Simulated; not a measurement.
Abstraction of H: SiH3(TeH) + C2H5O2Si → SiH3Te + C2H6O2Si

Species: SiH3(TeH), singlet; C2H5O2Si `CC(=O)O[SiH2]`, doublet; SiH3Te `[SiH3][Te]`, doublet; C2H6O2Si `CC(=O)O[SiH3]`, singlet. A radical takes H: the energy is the difference in strength between the Te–H bond broken and the Si–H bond made.

Shapes, held fixed at every level: PBE0-D4/def2-TZVP. Flexible molecules stand in one conformer, not always the lowest. Programs: an electronic-structure code. The zero-point and thermal change to 298 K, harmonic and unscaled (PBE0-D4/def2-TZVP), is +5.3 kJ/mol.

```csv
level,kind,ΔH(298 K) (kJ/mol),less CCSD(T)/def2-TZVPP
HF/def2-SVP,Hartree–Fock,-121.2,-23.8
HF/def2-TZVPP,Hartree–Fock,-118.4,-21.0
BHLYP-D4/def2-TZVPP,global hybrid,-105.2,-7.8
r2SCAN0-D4/def2-TZVPP,global hybrid,-92.7,+4.7
MP2/def2-SVP,perturbation theory,-102.7,-5.3
CCSD(T)/def2-SVP,coupled cluster or CI,-104.0,-6.6
CCSD/def2-SVP,coupled cluster or CI,-107.0,-9.6
CCSD(T)/def2-TZVPP,coupled cluster or CI,-97.4,0.0
```

The highest level, CCSD(T)/def2-TZVPP, gives ΔH(298 K) = -97.4 kJ/mol; the levels span -121.2 to -92.7. The column of differences is taken from that level and isn't an error. No measured value is set beside it here. Open shells run unrestricted unless RO is named. For atoms past krypton def2 sets carry core potentials with scalar relativity. Correlated rows may include outer-core shells of Te, which these sets cover unevenly.

Cost: 20 timed runs behind this (inputs of 5 to 11 atoms) took 1.4 s to 21 min of wall time each (median 8 s), on 2 to 4 threads of AMD EPYC 7R13 or Arm Neoverse V2 (where recorded), plus one NVIDIA H100 GPU for one of the runs. Some hosts and some GPUs were shared, and the program was a development build.
